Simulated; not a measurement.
Reactions of `N#[C][GeH3]`.

Computed with an electronic-structure code on PBE0-D4/def2-TZVP structures; ΔE is electronic, products minus reactants. CCSD(T)/CBS adds triple-zeta CCSD(T) − MP2 to the extrapolated MP2 energy (def2 sets, frozen cores). This one scheme is used for every species, atoms too. Open shells (•) are unrestricted, without spin–orbit coupling. Spin–orbit coupling would lower the free atoms: a little for C; clearly for Ge. Bonds to Ge, Se are less sure, by a few kJ/mol each and by 10 to 20 or more in all where they break to atoms, as the def2 sets lack core-valence functions. Scalar relativity is left out up to krypton. Each species was taken in one conformer, which may not be the lowest.

(1) Order these by ΔE at CCSD(T)/CBS, lowest first. (Best estimate.)
A. `N#[C][GeH3]` + H• → `N#[C][GeH2]`• + H₂
B. `N#[C][GeH3]` → `N#[C][GeH2]`• + H•
C. `N#[C][GeH3]` → C• + Ge• + 3 H• + N•
D. `N#[C][GeH3]` + `CCN[SiH2]Cl` → `CC[N]([GeH3])[SiH2]Cl` + `C#N`
E. `N#[C][GeH3]` + `C[SiH2]C` → `C[SiH2][CH2][GeH3]` + `C#N`
F. `N#[C][GeH3]` + H₂Se → `[GeH3][SeH]` + `C#N`
G. `N#[C][GeH3]` + `OC(O)F` → `OC(F)[O][GeH3]` + `C#N`
H. `N#[C][GeH3]` + `C=N` → `C=NC#N` + GeH₄

Largest T1 diagnostic: 0.020, for `N#[C][GeH2]`•.

Answers

(1) A (-77.6 kJ/mol), F (-31.2 kJ/mol), G (-8.0 kJ/mol), D (+13.5 kJ/mol), E (+30.5 kJ/mol), H (+70.5 kJ/mol), B (+383.0 kJ/mol), C (+2099.2 kJ/mol).

Wall-clock times of runs on species here: PBE0-D4/def2-TZVP vibrational analysis (13 runs), 0.15 s to 3 min each. They ran on 2 to 4 threads of various AMD EPYC, Arm Neoverse and Intel Xeon processors (where recorded), plus one NVIDIA H100 GPU for one of the runs. Some shared hosts and GPUs; development build.
